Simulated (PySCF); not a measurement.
Isomers of C2H4BN. Isolated molecules, 0 K electronic values unless said otherwise. One relaxed conformer stands for each flexible species; it need not be the lowest. Strings in code marks are SMILES.

The dipole moment from two functionals at the same geometries (CAM-B3LYP-D3(BJ)/def2-TZVP), both in PySCF: PBE-D3(BJ)/def2-TZVP and CAM-B3LYP-D3(BJ)/def2-TZVP. 

```csv
species,CAM-B3LYP-D3(BJ)/def2-TZVP (D)
`BN=C=C`,1.08
`CBC#N`,3.54
`C1(BC=1)N`,2.80
`C(=N)=BC`,2.37
`BC#CN`,4.15
`BNC#C`,1.25
```

Q: What does PBE-D3(BJ)/def2-TZVP give for each?

A: 
- `BN=C=C`: 1.33
- `CBC#N`: 3.42
- `C1(BC=1)N`: 2.97
- `C(=N)=BC`: 2.13
- `BC#CN`: 4.54
- `BNC#C`: 1.37
Over these rows, drawn at random from the members with no instability flagged (it was tested for open shells, ions and some series alone), PBE minus CAM-B3LYP-D3(BJ): mean +0.10 D, from -0.24 D to +0.40 D.
